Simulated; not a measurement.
The aim was a calculation of C₃H₅O (SMILES [CH2-]C(C)=O), charge -1, singlet, geometry from GFN2-xTB (a gas-phase anion, which may not be bound at this level) with CCSD/3-21G.

The input:
Input:
```yaml
crystal:
  periodic: [false, false, false]
  atoms:
    - {symbol: O, position_ang: [-0.67653394, 0.12080852, 1.21849510]}
    - {symbol: C, position_ang: [-0.06126888, 0.12894007, 0.10847307]}
    - {symbol: C, position_ang: [0.32612189, 1.21183915, -0.61146032]}
    - {symbol: C, position_ang: [0.29018244, -1.25671085, -0.49963221]}
    - {symbol: H, position_ang: [0.90307626, -1.82217287, 0.20553908]}
    - {symbol: H, position_ang: [0.12514782, 2.21732524, -0.26908379]}
    - {symbol: H, position_ang: [0.85011731, 1.12295012, -1.55489426]}
    - {symbol: H, position_ang: [0.83013761, -1.16372880, -1.44247163]}
    - {symbol: H, position_ang: [-0.62642017, -1.82525203, -0.67133345]}
basis:
  gaussian:
    orbitals: 3-21G.json
total_charge: -1
magnetization: {spin_polarized: true, initial_magnetization: 2}
correlation: {method: ccsd}
```
The basis file holds 3-21G in the JSON format of the Basis Set Exchange.

It wrote (shortened):

```
Functional definition: HF
571 factors; integrals over basis functions are off by at most 9.8e-4 eV
mean field evaluation 1: about -5170.9577 eV, gradient 1.7e1 eV
mean field evaluation 2: about -5171.1064 eV, gradient 1.7e1 eV
mean field evaluation 4: about -5173.1113 eV, gradient 2.9e0 eV
mean field evaluation 8: about -5173.2707 eV, gradient 5.1e-1 eV
mean field evaluation 16: about -5173.2851 eV, gradient 2.6e-6 eV
mean field evaluation 32: about -5173.2734 eV, gradient 8.7e-1 eV
mean field evaluation 64: about -5172.2525 eV, gradient 2.4e-3 eV
mean field evaluation 96: about -5169.7758 eV, gradient 1.2e-2 eV
mean field evaluation 128: about -5170.7913 eV, gradient 7.2e-1 eV
mean field evaluation 160: about -5169.2580 eV, gradient 7.4e-1 eV
mean field evaluation 192: about -5169.6584 eV, gradient 3.2e-3 eV
mean field evaluation 224: about -5167.3178 eV, gradient 2.1e1 eV
mean field -5173.28506077 eV, -190.1147194049 hartree, gradient 2.6e-6 eV, S^2 2.020498; 5 other end points of the search recorded, 0 dependent functions left out
determinant -5173.28506077 eV, -190.1147194049 hartree, with singles and doubles -5183.79113565 eV, -190.5008105354 hartree
determinant -5172.25244864 eV, -190.0767716090 hartree, with singles and doubles -5182.49314156 eV, -190.4531101324 hartree
determinant -5170.84388065 eV, -190.0250076901 hartree, with singles and doubles -5181.75766007 eV, -190.4260816861 hartree
4 core orbitals not correlated
reference -5173.28506077 eV, -190.1147194049 hartree; 13, 11 occupied and 29, 31 virtual orbitals, 571 factors
second order -9.46272595 eV of doubles, -0.00000000 eV of singles
cycle   1  -10.50631581 eV  change   -2.4e-4 eV  update   1.8e-3
cycle   2  -10.50668544 eV  change   -3.7e-4 eV  update   1.2e-3
cycle   3  -10.50647095 eV  change    2.1e-4 eV  update   6.7e-4
cycle   4  -10.50645099 eV  change    2.0e-5 eV  update   2.2e-4
cycle   5  -10.50694712 eV  change   -5.0e-4 eV  update   7.7e-5
cycle   6  -10.50711422 eV  change   -1.7e-4 eV  update   2.9e-5
cycle   7  -10.50710571 eV  change    8.5e-6 eV  update   1.3e-5
Total energy: -5183.79216648 eV, -190.5008484177 hartree
```

### Question
Find the mistake and give the fix.

### Answer
2 unpaired electrons were typed, another state of the same parity. The run ends without an error, but with the wrong result: -190.50085 Eh against -190.66495 Eh for the correct input (103.0 kcal/mol). Signs: <S^2> 2.02 in place of 0.00. Mend: 0.
```diff
 total_charge: -1
-magnetization: {spin_polarized: true, initial_magnetization: 2}
+magnetization: {spin_polarized: false}
 correlation: {method: ccsd}
```
